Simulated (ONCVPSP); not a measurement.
Ac: one change to an ONCV potential, before and after

* Element: Ac (Z = 89)
* Generator: ONCVPSP 4.0.1
* Type: optimised norm-conserving Vanderbilt (ONCV)
* Functional: Wu-Cohen
* Relativity: fully relativistic
* Frozen core: [Xe] 4f14 5d10
* Valence charge: 11
* Reference configuration: 6s2 6p6 6d1 7s2
* Partial waves: 6s+7s: rc 2.65 bohr, ncon 5, nbas 8, qcut 4.7 1/bohr, 2 projectors; 6p: rc 3.35 bohr, ncon 4, nbas 7, qcut 5.1 1/bohr, 2 projectors, debl 1.3 Ha; 6d: rc 4.00 bohr, ncon 3, nbas 8, qcut 3.4 1/bohr, 2 projectors, debl 3.6 Ha; f scattering state at 0.04 Ha: rc 3.30 bohr, ncon 3, nbas 6, qcut 3.1 1/bohr, 1 projector
* Local potential: polynomial inside 1.90 bohr (lpopt 5, dvloc0 2 Ha)
* Core correction: none

Open shells are filled in proportion to 2j + 1.

Change: s: qcut 3.5.

Cutoffs: the cutoffs (Ha) at which the residual kinetic energy of the hardest occupied pseudo-wave falls to 1 and 0.1 mHa per electron; they do not see the model core or the augmentation charge, which bear on the density cutoff. Errors are all-electron minus pseudo energies relative to the spin-unpolarised reference configuration.

**Question.** Predict the effect on cutoff, ghosts and configuration errors.

**Answer.** The potential gets harder (8.8 Ha and 11 Ha → 12 Ha and 23 Ha); of the 3 tests that both files solve, the error grows in 3 and shrinks in 0 by more than 15 % and 0.3 meV (median size 0.8 → 2.2 meV); neither file shows a bound ghost.

| quantity | base | changed |
| --- | --- | --- |
| cutoff, loose | 8.8 Ha | 12 Ha |
| cutoff, tight | 11 Ha | 23 Ha |
| loose cutoff by channel | s 8.8 Ha, p 5.1 Ha, d 3.6 Ha | s 12 Ha, p 5.1 Ha, d 3.6 Ha |
| bound ghosts | none | none |
| GHOST(+) flags under 300 eV | s at 94.0 eV | s at 81.6 eV |
| tests with a reliable result | 3 of 4 | 3 of 4 |
| error for 6s2 6p6 6d1 7s1, meV [ΔE 6.30 eV] | -0.8 | -1.2 |
| error for 6s2 6p6 6d1 7s0, meV [ΔE 17.48 eV] | -6.0 | -8.7 |
| error for 6s2 6p6 6d2 7s1, meV [ΔE 1.77 eV] | -0.8 | -2.2 |
| s: phases at 2.68 bohr within 0.05 rad from the reference energy up to (Ha; the scan ends near 5) | 3.1 | 2.5 |
| p3/2: phases at 3.41 bohr within 0.05 rad from the reference energy up to (Ha; the scan ends near 5) | 2.4 | 2.4 |
| p1/2: phases at 3.41 bohr within 0.05 rad from the reference energy up to (Ha; the scan ends near 5) | 2.2 | 2.2 |
| d5/2: phases at 4.06 bohr within 0.05 rad from the reference energy up to (Ha; the scan ends near 5) | 0.6 | 0.6 |
| d3/2: phases at 4.06 bohr within 0.05 rad from the reference energy up to (Ha; the scan ends near 5) | 0.5 | 0.5 |
| f7/2: phases at 3.35 bohr within 0.05 rad from the reference energy up to (Ha; the scan ends near 5) | 0.2 | 0.2 |
| f5/2: phases at 3.35 bohr within 0.05 rad from the reference energy up to (Ha; the scan ends near 5) | 0.1 | 0.1 |

Two timed runs behind this needed 7 s of wall time each, on one thread (processor not recorded).
